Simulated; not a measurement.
Species: neutral thorium. Configuration: [Rn] 6d2 7s2.

All-electron calculation, scalar-relativistic Kohn-Sham, PBE, spin-polarised, spherical densities, point nucleus; open shells are filled with parallel spins first (spin-orbit coupling, left out, can overturn this in heavy ions). Program: a radial shooting solver on a logarithmic mesh with Libxc functionals.

Energy parts (hartree):
| part | energy |
|---|---|
| total | -26447.6302 |
| kinetic | 30866.1688 |
| electron-nucleus | -66734.7764 |
| Hartree | 9874.4358 |
| exchange-correlation | -453.4584 |

Orbitals (lengths in bohr, moments of r in powers of bohr; r(90%) holds 90 % of the orbital's charge):
\begin{tabular}{lrrr}
orbital & occ. & eigenvalue (hartree) & r(90%) \\ \hline
1s down & 1 & -4044.769 & 0.0260 \\
1s up & 1 & -4044.769 & 0.0260 \\
2s up & 1 & -750.0242 & 0.0924 \\
2s down & 1 & -750.0232 & 0.0924 \\
2p up & 3 & -627.3082 & 0.0897 \\
2p down & 3 & -627.3074 & 0.0897 \\
3s up & 1 & -187.9772 & 0.224 \\
3s down & 1 & -187.9768 & 0.224 \\
3p up & 3 & -153.7326 & 0.234 \\
3p down & 3 & -153.7322 & 0.234 \\
3d up & 5 & -123.1095 & 0.220 \\
3d down & 5 & -123.1088 & 0.220 \\
4s up & 1 & -47.26167 & 0.474 \\
4s down & 1 & -47.26085 & 0.474 \\
4p up & 3 & -36.07119 & 0.515 \\
4p down & 3 & -36.07043 & 0.515 \\
4d up & 5 & -24.49523 & 0.549 \\
4d down & 5 & -24.49431 & 0.549 \\
4f up & 7 & -12.10194 & 0.576 \\
4f down & 7 & -12.10093 & 0.576 \\
5s up & 1 & -10.40744 & 0.984 \\
5s down & 1 & -10.40442 & 0.984 \\
5p up & 3 & -7.00064 & 1.12 \\
5p down & 3 & -6.99789 & 1.12 \\
5d up & 5 & -3.33768 & 1.35 \\
5d down & 5 & -3.33527 & 1.35 \\
6s up & 1 & -1.68882 & 2.18 \\
6s down & 1 & -1.67592 & 2.17 \\
6p up & 3 & -0.86564 & 2.71 \\
6p down & 3 & -0.84115 & 2.69 \\
7s up & 1 & -0.17291 & 5.82 \\
7s down & 1 & -0.14564 & 6.08 \\
6d up & 2 & -0.12687 & 4.80 \\
6d down & 0 & -0.09317 & 5.06 \\
7p up & 0 & -0.05098 & 8.70 \\
7p down & 0 & -0.03719 & 9.50 \\
\end{tabular}

The highest occupied level is 6d up at -3.452 eV. For comparison, the ionisation energy in NIST's Atomic Spectra Database is 6.307 eV (measured). In exact Kohn-Sham theory the highest level is minus the ionisation energy, but local and semilocal functionals leave it too shallow, through self-interaction and a potential that decays too fast; potentials with the right tail come closer.

The calculation behind this took 0.47 s on one thread (processor not recorded).
